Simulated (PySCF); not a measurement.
PySCF input file for Al(F)2(OH)(NH3) (AlF₂H₄NO), SMILES N.[OH][Al]([F])[F] (of its parts, which are bonded in the computed structure), neutral, multiplicity 1, TDDFT-PBE/def2-SVPD. Geometry: r2SCAN-D4/def2-SVP. The values are those of a single conformer.

```python
import numpy as np
from pyscf import gto, scf, dft, tdscf

mol = gto.M(
    atom='''
    Al   -0.02374599   -0.25495139   -0.00000001
    F     0.78002459   -0.68972966   -1.40661487
    F     0.78002463   -0.68972966    1.40661486
    O    -1.73708235   -0.20740102    0.00000002
    H    -2.32016787   -0.96870169    0.00000002
    N     0.23992911    1.72847794   -0.00000000
    H    -0.68744928    2.16117259    0.00000001
    H     0.74651358    2.04844682    0.82814525
    H     0.74651357    2.04844682   -0.82814528
    ''',
    basis='def2-SVPD',
    charge=0,
    spin=0,
    symmetry=True,
    max_memory=1600,
    verbose=4,
)
mf = dft.RKS(mol, xc='pbe').density_fit(auxbasis='def2-universal-jkfit')
mf.grids.level = 3
mf.conv_tol = 1e-9
mf.max_cycle = 100
mf.kernel()
mf.grids = dft.Grids(mol).set(level=1).build(with_non0tab=True)  # coarser grid for the response kernel
td = tdscf.TDDFT(mf)
td.singlet = True
td.nstates = 10
td.conv_tol = 1e-4
td.positive_eig_threshold = 1e-6
td.kernel(x0=td.get_init_guess(mf, 15))
td.analyze()
tt = tdscf.TDA(mf)
tt.singlet = False
tt.nstates = 4
tt.conv_tol = 1e-4
tt.positive_eig_threshold = 1e-6
tt.kernel(x0=tt.get_init_guess(mf, 9))
tt.analyze(verbose=3)
```

Program output:

```
PySCF version 2.14.0

[INPUT] verbose = 4
[INPUT] num. atoms = 9
[INPUT] num. electrons = 50
[INPUT] charge = 0
[INPUT] spin (= nelec alpha-beta = 2S) = 0
[INPUT] symmetry True subgroup None
[INPUT] Mole.unit = angstrom
[INPUT] Symbol           X                Y                Z      unit          X                Y                Z       unit  Magmom
[INPUT]  1 Al    -0.023745990000  -0.254951390000  -0.000000010000 AA   -0.044873417657  -0.481788302177  -0.000000018897 Bohr   0.0
[INPUT]  2 F      0.780024590000  -0.689729660000  -1.406614870000 AA    1.474032845526  -1.303400157389  -2.658116867041 Bohr   0.0
[INPUT]  3 F      0.780024630000  -0.689729660000   1.406614860000 AA    1.474032921115  -1.303400157389   2.658116848143 Bohr   0.0
[INPUT]  4 O     -1.737082350000  -0.207401020000   0.000000020000 AA   -3.282609897316  -0.391931125755   0.000000037795 Bohr   0.0
[INPUT]  5 H     -2.320167870000  -0.968701690000   0.000000020000 AA   -4.384481837315  -1.830580890503   0.000000037795 Bohr   0.0
[INPUT]  6 N      0.239929110000   1.728477940000   0.000000000000 AA    0.453400307211   3.266349918952   0.000000000000 Bohr   0.0
[INPUT]  7 H     -0.687449280000   2.161172590000   0.000000010000 AA   -1.299090863729   4.084024303017   0.000000018897 Bohr   0.0
[INPUT]  8 H      0.746513580000   2.048446820000   0.828145250000 AA    1.410706214469   3.871003470536   1.564967713859 Bohr   0.0
[INPUT]  9 H      0.746513570000   2.048446820000  -0.828145280000 AA    1.410706195571   3.871003470536  -1.564967770551 Bohr   0.0

nuclear repulsion = 249.69610113462
point group symmetry = Cs
symmetry origin: [ 3.02356177e-09  3.77945142e-10 -2.26767144e-09]
symmetry axis x: [ 1.00000000e+00 -5.82725756e-08  1.71227686e-08]
symmetry axis y: [-5.82725756e-08 -1.00000000e+00 -3.67065969e-10]
symmetry axis z: [ 1.71227686e-08  3.67064671e-10 -1.00000000e+00]
num. orbitals of irrep A' = 90
num. orbitals of irrep A" = 55
number of shells = 61
number of NR pGTOs = 211
number of NR cGTOs = 145
basis = def2-SVPD
ecp = {}


[settings echo left out]
init E= -574.023225849494
HOMO (A') = -0.400976289126451  LUMO (A') = -0.0748205041848755  gap/eV = 8.87515
cycle= 1 E= -573.722902153502  delta_E=  0.3  |g|= 1.18  |ddm|= 3.92
HOMO (A") = -0.0547567394542097  LUMO (A') = -0.0372870324265593  gap/eV = 0.47537
cycle= 2 E= -572.546768080017  delta_E= 1.18  |g|= 2.71  |ddm|=    4
HOMO (A") = -0.287033780087797  LUMO (A') = -0.0536223332042001  gap/eV = 6.35145
cycle= 3 E= -573.975663076301  delta_E= -1.43  |g|= 0.212  |ddm|= 3.13
HOMO (A") = -0.247937383722725  LUMO (A') = -0.0542737285972312  gap/eV = 5.26986
cycle= 4 E= -573.979304534423  delta_E= -0.00364  |g|= 0.182  |ddm|= 0.399
HOMO (A") = -0.256228436781533  LUMO (A') = -0.0514320249331424  gap/eV = 5.57279
cycle= 5 E= -573.985212612364  delta_E= -0.00591  |g|= 0.0286  |ddm|= 0.136
HOMO (A") = -0.254944514349708  LUMO (A') = -0.0508798335085854  gap/eV = 5.55288
cycle= 6 E= -573.985340355427  delta_E= -0.000128  |g|= 0.0108  |ddm|= 0.0274
HOMO (A") = -0.256117332802456  LUMO (A') = -0.0512708479861588  gap/eV = 5.57416
cycle= 7 E= -573.985364026593  delta_E= -2.37e-05  |g|= 0.00178  |ddm|= 0.0123
HOMO (A") = -0.256382895990558  LUMO (A') = -0.0513126871144416  gap/eV = 5.58024
cycle= 8 E= -573.985364659414  delta_E= -6.33e-07  |g|= 0.000383  |ddm|= 0.00219
HOMO (A") = -0.256403559660743  LUMO (A') = -0.0513087039662024  gap/eV = 5.58092
cycle= 9 E= -573.985364688423  delta_E= -2.9e-08  |g|= 5.16e-05  |ddm|= 0.000805
HOMO (A") = -0.256409307428095  LUMO (A') = -0.0513091210083445  gap/eV = 5.58106
cycle= 10 E= -573.985364688896  delta_E= -4.73e-10  |g|= 1.3e-05  |ddm|= 7.53e-05
HOMO (A") = -0.256408816093329  LUMO (A') = -0.0513092964727506  gap/eV = 5.58104
Extra cycle  E= -573.98536468886  delta_E= 3.63e-11  |g|= 2.04e-05  |ddm|= 3.12e-05
converged SCF energy = -573.98536468886
tot grids = 37144
Overwritten attributes  positive_eig_threshold  of <class 'pyscf.tdscf.rks.CasidaTDDFT'>


******** <class 'pyscf.tdscf.rks.CasidaTDDFT'> for <class 'pyscf.df.df_jk.DFSymAdaptedRKS'> ********
nstates = 10 singlet
deg_eia_thresh = 1.000e-03
wfnsym = None
conv_tol = 0.0001
eigh lindep = 1e-12
eigh level_shift = 0
eigh max_cycle = 100


Excitation energies (eV)
[5.61072615 6.25528699 6.97619609 7.01420821 7.17854731 7.2783883
 7.51572068 7.73943394 7.78966843 7.80861776]

** Singlet excitation energies and oscillator strengths **
Excited State   1:   A"      5.61073 eV    220.98 nm  f=0.0098
      25 -> 26       -0.70650
Excited State   2:   A'      6.25529 eV    198.21 nm  f=0.0171
      24 -> 26        0.70618
Excited State   3:   A"      6.97620 eV    177.72 nm  f=0.0000
      23 -> 26        0.60105
      25 -> 27       -0.37194
Excited State   4:   A"      7.01421 eV    176.76 nm  f=0.0367
      23 -> 26        0.37150
      25 -> 27        0.59744
Excited State   5:   A"      7.17855 eV    172.71 nm  f=0.0020
      22 -> 26        0.70473
Excited State   6:   A'      7.27839 eV    170.35 nm  f=0.0743
      21 -> 26       -0.70290
Excited State   7:   A'      7.51572 eV    164.97 nm  f=0.0137
      20 -> 26        0.70611
Excited State   8:   A'      7.73943 eV    160.20 nm  f=0.0665
      24 -> 27        0.69040
Excited State   9:   A'      7.78967 eV    159.16 nm  f=0.0006
      25 -> 28        0.70377
Excited State  10:   A"      7.80862 eV    158.78 nm  f=0.0016
      25 -> 29        0.70545

** Transition electric dipole moments (AU) **
state          X           Y           Z        Dip. S.      Osc.
  1        -0.0000     -0.0000     -0.2666      0.0711      0.0098
  2        -0.2317      0.2406      0.0000      0.1116      0.0171
  3         0.0000     -0.0000      0.0045      0.0000      0.0000
  4        -0.0000      0.0000     -0.4624      0.2138      0.0367
  5         0.0000     -0.0000     -0.1058      0.0112      0.0020
  6         0.0526      0.6434      0.0000      0.4167      0.0743
  7        -0.2345     -0.1396     -0.0000      0.0745      0.0137
  8         0.4144     -0.4230     -0.0000      0.3507      0.0665
  9        -0.0555      0.0123      0.0000      0.0032      0.0006
 10         0.0000     -0.0000      0.0909      0.0083      0.0016

** Transition velocity dipole moments (imaginary part, AU) **
state          X           Y           Z        Dip. S.      Osc.
  1        -0.0000     -0.0000     -0.0541      0.0029      0.0095
  2        -0.0535      0.0563      0.0000      0.0060      0.0175
  3        -0.0000     -0.0000      0.0016      0.0000      0.0000
  4         0.0000      0.0000     -0.1163      0.0135      0.0350
  5        -0.0000      0.0000     -0.0283      0.0008      0.0020
  6         0.0142      0.1744     -0.0000      0.0306      0.0763
  7        -0.0637     -0.0386     -0.0000      0.0056      0.0134
  8         0.1226     -0.1212     -0.0000      0.0297      0.0697
  9        -0.0186      0.0013      0.0000      0.0003      0.0008
 10        -0.0000     -0.0000      0.0267      0.0007      0.0017

** Transition magnetic dipole moments (imaginary part, AU) **
state          X           Y           Z
  1        -0.0917      0.3457     -0.0000
  2         0.0000     -0.0000      0.5003
  3        -0.1927     -0.3519     -0.0000
  4        -0.2468      0.2856      0.0000
  5         0.3998     -0.1033     -0.0000
  6        -0.0000     -0.0000     -0.2545
  7        -0.0000     -0.0000      0.0064
  8        -0.0000     -0.0000     -0.6100
  9         0.0000     -0.0000     -0.0120
 10         0.0091     -0.0075     -0.0000
Overwritten attributes  positive_eig_threshold  of <class 'pyscf.tdscf.rks.TDA'>


******** <class 'pyscf.tdscf.rks.TDA'> for <class 'pyscf.df.df_jk.DFSymAdaptedRKS'> ********
nstates = 4 triplet
deg_eia_thresh = 1.000e-03
wfnsym = None
conv_tol = 0.0001
eigh lindep = 1e-12
eigh level_shift = 0
eigh max_cycle = 100


Excitation energies (eV)
[5.53345436 6.1708688  6.77356924 6.93868877]

** Triplet excitation energies and oscillator strengths **
Excited State   1:   A"      5.53345 eV    224.06 nm  f=0.0000
Excited State   2:   A'      6.17087 eV    200.92 nm  f=0.0000
Excited State   3:   A"      6.77357 eV    183.04 nm  f=0.0000
Excited State   4:   A"      6.93869 eV    178.69 nm  f=0.0000
```

The calculation finished and met its thresholds.

Cost: very roughly 60 core-seconds.
